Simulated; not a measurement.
Results of a calculation; reference values are marked as such.
Kinetic energies: the exact non-interacting value of the Kohn-Sham orbitals and orbital-free approximations, in hartree. Species: Cs [Xe] 6s1; Cu+ [Ar] 3d10; Rn [Rn]; Mg [Ne] 3s2. Level of theory: non-relativistic Kohn-Sham, r2SCAN, spin-polarised, spherical densities, point nucleus; meta-GGA in the generalised Kohn-Sham scheme (a radial shooting solver on a logarithmic mesh with Libxc functionals). Every spin shell is full or empty, so the densities are truly spherical. Functionals are evaluated on that one density, not self-consistently.

functional,Cs,Cu+,Rn,Mg
exact,7554.02,1639.05,21866.5,199.691
Thomas-Fermi,7164.2,1533.6,20885,183.96
von Weizsacker,3044.3,819.07,7556.4,132.40
TF + vW,10208,2352.7,28441,316.36
TF + vW/9,7502.4,1624.6,21724,198.67
TF + vW/5,7773.0,1697.4,22396,210.44
LC94,7558.3,1637.1,21876,199.93
APBEK,7561.9,1638.6,21881,200.21
revAPBEK,7574.6,1642.6,21910,201.06
Thakkar,7507.5,1630.0,21697,199.71
PG1,8649.8,1946.9,24509,255.50
DePristo-Kress,7545.2,1635.7,21828,199.54

Time and hardware: 4 timed runs behind this needed 0.14 to 0.28 s of wall time each, on one thread (processor not recorded).
